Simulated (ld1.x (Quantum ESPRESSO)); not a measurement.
**lawrencium (Lr): excitation energies, all-electron against ultrasoft**

ld1.x (Quantum ESPRESSO) 7.5 input, shortened:

```
&input
   title='Lr', zed=103., rel=1, dft='PZ', iswitch=3,
   config='[Rn] 5f14 6d0 7s1 7p0'
 /
 &inputp
   pseudotype=3, tm=.true., lloc=-1, rcloc=0.80,
   nlcc=.true., new_core_ps=.true., rcore=0.55,
   which_augfun='PSQ', rmatch_augfun_nc=.true.
 /
8
6S  1  0   2.00   0.00  1.65  2.05  0.0
7S  2  0   1.00   0.00  1.65  2.05  0.0
6P  2  1   6.00   0.00  2.10  2.50  0.0
7P  3  1   0.00   0.00  2.10  2.50  0.0
5D  3  2  10.00   0.00  0.90  1.05  0.0
6D  4  2   0.00   0.00  0.90  1.05  0.0
5F  4  3  14.00   0.00  0.85  0.95  0.0
5F  4  3   0.00  -1.70  0.85  0.95  0.0
 &test
   configts(1)='5d10 5f14 6s2 6p6 6d0 7s1 7p0'
 /
```

Energies are relative to the spin-unpolarised reference configuration 5d10 5f14 6s2 6p6 6d0 7s1 7p0; without spin polarisation the order of configurations can differ from experiment. Not all tests gave a result: test run stopped at test 4 of 9 (negative rho).

Its overlap operator is not positive definite in a basis up to 400 Ry (lowest eigenvalue s -0.03, p -0.77, d -0.12), so the file is unfit for use: the generalised eigenproblem breaks down once the basis is large enough, and its test numbers describe a broken file.

```
        valence configuration  charge  ΔE all-electron (eV)  error AE − PS (meV)
5d10 5f14 6s2 6p6 6d0 7s2 7p1       0               -19.158                  -18
5d10 5f14 6s2 6p6 6d0 7s2 7p0      +1               -15.173                 -3.3
5d10 5f14 6s2 6p6 6d0 7s0 7p0      +3                22.195                  -14
```

The ghost test of this file was not conclusive.

Cost: the run behind this took 2.1 s of wall time on one thread (processor not recorded).
